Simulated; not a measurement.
CH6Cl2Si2 can be A, `[SiH3]C([SiH3])(Cl)Cl`, or B, `Cl[SiH2]C[SiH2]Cl`.

Computed with an electronic-structure code on PBE0-D4/def2-TZVP structures; ΔE is electronic, products minus reactants. CBS: MP2 limit from def2 TZ/QZ plus the TZ coupled-cluster correction, frozen cores. DFT in def2-TZVPP. B3LYP here is the variant with VWN-RPA as its local correlation; programs differ in this. Each species was taken in one conformer, which may not be the lowest.

Which isomer does CCSD(T)/CBS put lower? Give the gap. (Best estimate.)

The program gave: B, by 354.6 kJ/mol.

Give E(B) − E(A) in kJ/mol with ωB97M-V, B2PLYP, MP2/def2-TZVPP, r2SCAN-D4, CCSD/def2-TZVPP, B3LYP, PBE-D4. (Best estimate.)

The program gave: ωB97M-V -357.1, B2PLYP -358.4, MP2/def2-TZVPP -359.9, r2SCAN-D4 -359.9, CCSD/def2-TZVPP -360.0, B3LYP -357.9, PBE-D4 -337.9. None reverses the order clearly.

Largest T1 diagnostic: 0.011.

In def2-TZVPP, CCSD(T) changes the Hartree–Fock value by +33.9 kJ/mol (the triples alone add +7.9 kJ/mol) and MP2 changes it by +26.2 kJ/mol. The D4 term adds +10.4 kJ/mol with B3LYP and +5.1 kJ/mol with PBE0; it sums over pairs of atoms, weighted by their polarisabilities, and B3LYP, whose exchange is more repulsive, gets the larger term.

Wall times of runs on species here (11 atoms): PBE-D4/def2-TZVPP single point (2 runs), 3.4 to 7 s each on 2 to 4 threads; CCSD(T)/def2-TZVPP single point (2 runs), 7 s to 4 min each on 2 to 4 threads, plus one NVIDIA H100 GPU for one of the runs. The processor was Arm Neoverse V1 (where recorded). Some hosts and some GPUs were shared with other jobs. The program was a development build.
